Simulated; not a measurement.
Input (CCSD(T)/aug-cc-pVDZ):

Input:
```yaml
crystal:
  periodic: [false, false, false]
  atoms:
    - {symbol: B, position_ang: [-0.79352937, 0.07341225, -0.00687668]}
    - {symbol: N, position_ang: [0.75829670, -0.18305443, 0.03438040]}
    - {symbol: H, position_ang: [-1.31063212, -0.66990919, -0.85355781]}
    - {symbol: H, position_ang: [-1.11257612, 1.25287133, -0.29288637]}
    - {symbol: H, position_ang: [-1.28302308, -0.18833522, 1.10157951]}
    - {symbol: H, position_ang: [1.19392406, 0.45212424, 0.69991940]}
    - {symbol: H, position_ang: [1.17187716, 0.06756860, -0.86133418]}
basis:
  gaussian:
    orbitals: aug-cc-pVDZ
total_charge: -1
magnetization: {spin_polarized: false}
correlation: {method: ccsd_t, electrons: outside_noble_gas}
output: {forces: true}
```

Output:

```
Functional definition: HF
integrals: 0.10 GiB planned
875 factors; integrals over basis functions are off by at most 7.5e-4 eV
mean field: 0.19 GiB planned
mean field evaluation 1: about -2231.2496 eV, gradient 1.8e1 eV
mean field evaluation 2: about -2231.2486 eV, gradient 1.8e1 eV
mean field evaluation 4: about -2232.3945 eV, gradient 2.2e0 eV
mean field evaluation 8: about -2232.4106 eV, gradient 5.7e-4 eV
mean field evaluation 16: about -2232.4122 eV, gradient 1.5e-1 eV
mean field -2232.41055572 eV, -82.0395747406 hartree, gradient 1.5e-6 eV, S^2 0.000000; 0 other end points of the search recorded, 0 dependent functions left out
2 core orbitals not correlated
reference -2232.41055572 eV, -82.0395747406 hartree; 7, 7 occupied and 82, 82 virtual orbitals, 875 factors
densities: 0.45 GiB planned
second order -8.79065163 eV of doubles, -0.00000000 eV of singles
coupled cluster: 0.31 GiB planned
cycle   1  -9.34109509 eV  change   -5.5e-1 eV  update   7.1e-2
cycle   2  -9.60136842 eV  change   -2.6e-1 eV  update   2.1e-2
cycle   3  -9.65605685 eV  change   -5.5e-2 eV  update   1.0e-2
cycle   4  -9.65468921 eV  change    1.4e-3 eV  update   2.8e-3
cycle   5  -9.65388700 eV  change    8.0e-4 eV  update   1.3e-3
cycle   6  -9.65390511 eV  change   -1.8e-5 eV  update   5.1e-4
cycle   7  -9.65380550 eV  change    1.0e-4 eV  update   2.3e-4
cycle   8  -9.65377209 eV  change    3.3e-5 eV  update   9.2e-5
cycle   9  -9.65379078 eV  change   -1.9e-5 eV  update   3.8e-5
cycle  10  -9.65379368 eV  change   -2.9e-6 eV  update   1.6e-5
cycle  11  -9.65378715 eV  change    6.5e-6 eV  update   7.3e-6
cycle  12  -9.65379094 eV  change   -3.8e-6 eV  update   3.8e-6
perturbative correction -0.29333329 eV, -0.0107797998 hartree
the calculation of the forces begins
Total energy: -2242.35767995 eV, -82.4051248137 hartree
Atom 0 at    -0.793529     0.073412    -0.006877 Å, force    -0.217802     0.047873    -0.008716 eV/Å
Atom 1 at     0.758297    -0.183054     0.034380 Å, force     0.070673    -0.414744     0.101158 eV/Å
Atom 2 at    -1.310632    -0.669909    -0.853558 Å, force    -0.099696    -0.199708    -0.232184 eV/Å
Atom 3 at    -1.112576     1.252871    -0.292886 Å, force    -0.028607     0.275857    -0.067543 eV/Å
Atom 4 at    -1.283023    -0.188335     1.101580 Å, force    -0.092168    -0.068396     0.300931 eV/Å
Atom 5 at     1.193924     0.452124     0.699919 Å, force     0.188064     0.253935     0.255136 eV/Å
Atom 6 at     1.171877     0.067569    -0.861334 Å, force     0.179536     0.105183    -0.348782 eV/Å
Dipole moment:     0.685636     0.177429    -0.053385 e Å
```
